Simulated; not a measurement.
Reactions of C$_{2}$H$_{10}$BNSi, SMILES `CN(C)B[SiH3]`.

Calculated with an electronic-structure code (gas phase, PBE0-D4/def2-TZVP geometries, no zero-point term in ΔE). CCSD(T)/CBS adds triple-zeta CCSD(T) − MP2 to the extrapolated MP2 energy (def2 sets, frozen cores). This one scheme is used for every species. Functionals use def2-TZVPP. For Ga, Ge outer-core shells are correlated without core-valence functions, which leaves a few kJ/mol of doubt a bond. Scalar relativity is left out up to krypton. One conformer a species, not always the lowest.

```json
{"reaction": "`CN(C)B[SiH3]` + `B[SiH2]OCC` → `CBN(C)C` + `B[SiH2]OC[SiH3]`", "CCSD(T)/CBS(def2) (eV)": "-0.25"}
{"reaction": "`CN(C)B[SiH3]` → `CCBN[SiH3]`", "CCSD(T)/CBS(def2) (eV)": "-1.47"}
{"reaction": "`CN(C)B[SiH3]` + `OCO` → `OCOB[SiH3]` + `CNC`", "CCSD(T)/CBS(def2) (eV)": "0.32"}
{"reaction": "`CN(C)B[SiH3]` + `N=C(O)F` → `O/C(F)=N/[SiH3]` + `BN(C)C`", "CCSD(T)/CBS(def2) (eV)": "-0.68"}
{"reaction": "`CN(C)B[SiH3]` → `BN([SiH3])CC`", "CCSD(T)/CBS(def2) (eV)": "?"}
{"reaction": "`CN(C)B[SiH3]` + `C[SiH2][O][GeH3]` → `C[SiH2]OB[SiH3]` + `C[N](C)[GeH3]`", "CCSD(T)/CBS(def2) (eV)": "?"}
{"reaction": "`CN(C)B[SiH3]` + `[OH][GaH][F]` → `[F][GaH][O][SiH3]` + `BN(C)C`", "CCSD(T)/CBS(def2) (eV)": "-1.25"}
{"reaction": "`CN(C)B[SiH3]` → `CBN[SiH2]C`", "CCSD(T)/CBS(def2) (eV)": "-2.06"}
{"reaction": "`CN(C)B[SiH3]` + H₂ → `BN(C)C` + SiH₄", "CCSD(T)/CBS(def2) (eV)": "?"}
{"reaction": "`CN(C)B[SiH3]` + H₂ → CH₄ + `CNB[SiH3]`", "CCSD(T)/CBS(def2) (eV)": "-0.95"}
```

**Question.** Fill in the missing values. (An estimate is asked.)

**Answer.** Computed: `CN(C)B[SiH3]` → `BN([SiH3])CC`: -0.84 eV; `CN(C)B[SiH3]` + `C[SiH2][O][GeH3]` → `C[SiH2]OB[SiH3]` + `C[N](C)[GeH3]`: +0.69 eV; `CN(C)B[SiH3]` + H₂ → `BN(C)C` + SiH₄: -0.38 eV.

Largest T1 diagnostic: 0.015, for `[OH][GaH][F]`.

Wall-clock times of runs on species here (2 to 15 atoms): PBE0-D4/def2-TZVPP single point (22 runs), 0.05 to 7 s each on 2 to 4 threads; CCSD(T)/def2-TZVPP single point (22 runs), 0.1 s to 24 min each on 2 to 4 threads, plus one NVIDIA H100 GPU for 2 of the runs. They ran on various AMD EPYC, Arm Neoverse and Intel Xeon processors (where recorded). Some hosts and some GPUs were shared, and the program was a development build.
